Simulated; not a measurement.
Bk1.8+, configuration [He] 2s(up 1, down 0.2) 2p6 3s2 3p6 3d10 4s2 4p6 4d10 4f14 5s2 5p6 5d10 5f9 6s2 6p6 7s1 (fractional occupations, a model configuration).

Calculated with a radial shooting solver on a logarithmic mesh with Libxc functionals: scalar-relativistic Kohn-Sham, PBE, spin-polarised, spherical densities, point nucleus; open shells are filled with parallel spins first (spin-orbit coupling, left out, can overturn this in heavy ions).

Energy parts (hartree):
total: -31332.3891
kinetic: 37717.0545
electron-nucleus: -80124.1843
Hartree: 11583.4579
exchange-correlation: -508.7172

Orbitals (lengths in bohr, moments of r in powers of bohr; <r^-3> diverges for s and p1/2):
orbital	occ.	eigenvalue (hartree)	<r^-3>	<r>	<r^4>
1s up	1	-4879.901	-	0.01256	1.457e-07
1s down	1	-4879.095	-	0.01256	1.457e-07
2s up	1	-938.4997	-	0.05262	0.00001925
2s down	0.2	-937.5761	-	0.05263	0.00001928
2p up	3	-765.0340	60210	0.04982	0.00001857
2p down	3	-764.2375	60210	0.04984	0.00001860
3s up	1	-242.5694	-	0.1356	0.0006708
3s down	1	-242.4223	-	0.1356	0.0006715
3p up	3	-194.8781	15050	0.1410	0.0008338
3p down	3	-194.7683	15050	0.1410	0.0008345
3d up	5	-157.5623	1602	0.1282	0.0006406
3d down	5	-157.3965	1598	0.1283	0.0006421
4s up	1	-64.42991	-	0.2914	0.01309
4s down	1	-64.38189	-	0.2915	0.01310
4p up	3	-48.83394	4090	0.3160	0.01863
4p down	3	-48.79982	4089	0.3160	0.01863
4d up	5	-34.47585	401.5	0.3257	0.02270
4d down	5	-34.42371	400.4	0.3259	0.02272
4f up	7	-19.49820	92.76	0.3164	0.02362
4f down	7	-19.47329	92.71	0.3163	0.02356
5s up	1	-15.16822	-	0.5951	0.2185
5s down	1	-15.08380	-	0.5941	0.2171
5p up	3	-10.20348	1032	0.6719	0.3646
5p down	3	-10.10171	1039	0.6707	0.3622
5d up	5	-5.32572	84.64	0.7756	0.6994
5d down	5	-5.20484	85.09	0.7746	0.6986
6s up	1	-2.68339	-	1.301	5.130
6s down	1	-2.58012	-	1.310	5.296
6p up	3	-1.50054	163.5	1.621	13.08
6p down	3	-1.42291	157.4	1.639	13.69
5f up	7	-0.83515	10.12	1.136	5.140
5f down	2	-0.72364	9.933	1.157	5.848
7s up	1	-0.58152	-	3.248	199.4
7s down	0	-0.53407	-	3.259	201.1

The highest occupied level is 7s up at -15.824 eV. Spin moment in Bohr magnetons: 6.8.

The calculation behind this took 0.34 s on one thread (processor not recorded).
